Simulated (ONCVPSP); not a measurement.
**Pseudopotential generation for Po: ONCV, revPBE, scalar-relativistic.**

- Element: Po
- Generator: ONCVPSP 4.0.1
- Type: optimised norm-conserving Vanderbilt (ONCV)
- Functional: revPBE
- Relativity: scalar-relativistic
- Frozen core: [Xe] 4f14 5d10
- Valence charge: 6
- Reference configuration: 6s2 6p4
- Partial waves: 6s: rc 1.85 bohr, ncon 4, nbas 7, qcut 3.7 1/bohr, 1 projector; 6p: rc 2.15 bohr, ncon 4, nbas 9, qcut 3.7 1/bohr, 2 projectors, debl 2.2 Ha; d scattering state at 0.05 Ha: rc 1.60 bohr, ncon 5, nbas 10, qcut 5.2 1/bohr, 1 projector
- Local potential: polynomial inside 1.50 bohr (lpopt 5, dvloc0 6 Ha)
- Core correction: Teter function fitted to the true core (icmod 2), fcfact 0.55

Question: Does this generation succeed?

Answer: No. ONCVPSP 4.0.1 stopped with "ERROR pspot: first pseudo wave function has node, program will stop": the optimised pseudo-wave of the first projector has a node, so the radial equation cannot be inverted for a potential. It happened in the s channel.

Cost: the ONCVPSP run behind this lasted 0.21 s of wall time on one thread (processor not recorded).
